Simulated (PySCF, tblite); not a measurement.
Isomers of C3H13NSi3, one GFN2-xTB conformer each. Single-point energies are computed at PBE0/pcSseg-1 (PySCF, gas phase, no added dispersion term), electronic only.

| SMILES | GFN2-xTB relative energy (kcal/mol) |
| --- | --- |
| N[Si@@H]1C[C@@H](C[SiH3])[SiH2]1 | 40.0 |
| C=C[Si@H](N)C[SiH2][SiH3] | 52.9 |
| [SiH3]N([SiH3])C1C[SiH2]C1 | 0.0 |
| C=N[SiH2]C[SiH2]C[SiH3] | 41.8 |
| C=C[SiH2]C[SiH2]N[SiH3] | 23.1 |

Conformers: `[NH2:1][Si@@H:2]1[CH2:3][C@@H:4]([CH2:5][SiH3:6])[SiH2:7]1` with H–N1–Si2–C3 58° and -81°, C3–C4–C5–Si6 -61°, N1–Si2–C3–C4 -99°, Si2–C3–C4–C5 -141°, C3–C4–Si7–Si2 12°, N1–Si2–Si7–C4 108°; `[CH2:1]=[CH:2][Si@H:3]([NH2:4])[CH2:5][SiH2:6][SiH3:7]` with C1–C2–Si3–N4 -162°, C2–Si3–N4–H -168° and 54°, C2–Si3–C5–Si6 177°, Si3–C5–Si6–Si7 61°; `[SiH3:1][N:2]([SiH3:3])[CH:4]1[CH2:5][SiH2:6][CH2:7]1` with Si1–N2–C4–C5 -54°; `[CH2:1]=[N:2][SiH2:3][CH2:4][SiH2:5][CH2:6][SiH3:7]` with C1–N2–Si3–C4 121°, N2–Si3–C4–Si5 49°, Si3–C4–Si5–C6 -71°, C4–Si5–C6–Si7 172°; `[CH2:1]=[CH:2][SiH2:3][CH2:4][SiH2:5][NH:6][SiH3:7]` with C1–C2–Si3–C4 116°, C2–Si3–C4–Si5 -61°, Si3–C4–Si5–N6 -175°, C4–Si5–N6–Si7 -46°.

Problem. What does PBE0/pcSseg-1 give for the same structures?

Solution. 
| SMILES | PBE0/pcSseg-1 E (Eh) | PBE0/pcSseg-1 (kcal/mol) | GFN2-xTB (kcal/mol) | point group |
| --- | --- | --- | --- | --- |
| C=C[SiH2]C[SiH2]N[SiH3] | -1044.75601 | 0.0 | 23.1 | C1 |
| C=C[Si@H](N)C[SiH2][SiH3] | -1044.74292 | 8.2 | 52.9 | C1 |
| N[Si@@H]1C[C@@H](C[SiH3])[SiH2]1 | -1044.73583 | 12.7 | 40.0 | C1 |
| C=N[SiH2]C[SiH2]C[SiH3] | -1044.73487 | 13.3 | 41.8 | C1 |
| [SiH3]N([SiH3])C1C[SiH2]C1 | -1044.72568 | 19.0 | 0.0 | – |

GFN2-xTB puts [SiH3]N([SiH3])C1C[SiH2]C1 lowest instead; measured from each level's own lowest isomer, the values differ by up to 44.7 kcal/mol (C=C[Si@H](N)C[SiH2][SiH3]: 52.9 against 8.2). As drawn, the lowest has an N–H bond and a C=C bond outside aromatic rings, which the highest lacks; the highest has a four-membered ring, which the lowest lacks. Neighbours under 2.5 kcal/mol apart (N[Si@@H]1C[C@@H](C[SiH3])[SiH2]1 and C=N[SiH2]C[SiH2]C[SiH3]) can change places with a better method, another conformer or zero-point energy.

Problem. Which frontier levels, dipoles and rotational constants go with these structures?

Solution. 
```json
{"SMILES": "C=C[SiH2]C[SiH2]N[SiH3]", "HOMO (eV, PBE0/pcSseg-1)": "-7.21", "LUMO (eV)": "-0.30", "dipole (D)": "0.60", "A, B, C (MHz)": "3034, 548.2, 522.5"}
{"SMILES": "C=C[Si@H](N)C[SiH2][SiH3]", "HOMO (eV, PBE0/pcSseg-1)": "-7.32", "LUMO (eV)": "-0.39", "dipole (D)": "0.82", "A, B, C (MHz)": "2321, 642.1, 605.1"}
{"SMILES": "N[Si@@H]1C[C@@H](C[SiH3])[SiH2]1", "HOMO (eV, PBE0/pcSseg-1)": "-6.96", "LUMO (eV)": "-0.33", "dipole (D)": "1.24", "A, B, C (MHz)": "2785, 710.2, 611.8"}
{"SMILES": "C=N[SiH2]C[SiH2]C[SiH3]", "HOMO (eV, PBE0/pcSseg-1)": "-7.08", "LUMO (eV)": "-0.92", "dipole (D)": "2.44", "A, B, C (MHz)": "2030, 739.8, 574.7"}
{"SMILES": "[SiH3]N([SiH3])C1C[SiH2]C1", "HOMO (eV, PBE0/pcSseg-1)": "-6.69", "LUMO (eV)": "0.29", "dipole (D)": "0.56", "A, B, C (MHz)": "2461, 911.1, 772.4"}
```

Problem. What happens when harmonic zero-point energies from GFN2-xTB frequencies are added?

Solution. 
| SMILES | ZPE (kcal/mol) | electronic (kcal/mol) | with ZPE (kcal/mol) |
| --- | --- | --- | --- |
| C=C[SiH2]C[SiH2]N[SiH3] | 88.0 | 0.0 | 0.0 |
| C=C[Si@H](N)C[SiH2][SiH3] | 89.2 | 8.2 | 9.4 |
| N[Si@@H]1C[C@@H](C[SiH3])[SiH2]1 | 91.3 | 12.7 | 16.0 |
| C=N[SiH2]C[SiH2]C[SiH3] | 87.6 | 13.3 | 12.8 |
| [SiH3]N([SiH3])C1C[SiH2]C1 | 88.9 | 19.0 | 20.0 |

The zero-point energies span 3.7 kcal/mol. The lowest isomer stays, but the order above it changes.

Problem. As an exercise, what shares would exp(−E/RT) give at 1000 K from these electronic energies alone (no entropy, no degeneracies)?

Solution. RT = 1.987 kcal/mol: C=C[SiH2]C[SiH2]N[SiH3] 98.1 %, C=C[Si@H](N)C[SiH2][SiH3] 1.6 %, N[Si@@H]1C[C@@H](C[SiH3])[SiH2]1 0.2 %, C=N[SiH2]C[SiH2]C[SiH3] 0.1 %, [SiH3]N([SiH3])C1C[SiH2]C1 under 0.1 %.

Wall times with 20 atoms in the input: PBE0/pcSseg-1 NMR shielding in PySCF (5 runs), 42 s to 2.8 min each. They ran on one thread of various Arm Neoverse and Intel Xeon processors. The hosts were shared, so the times are rough.
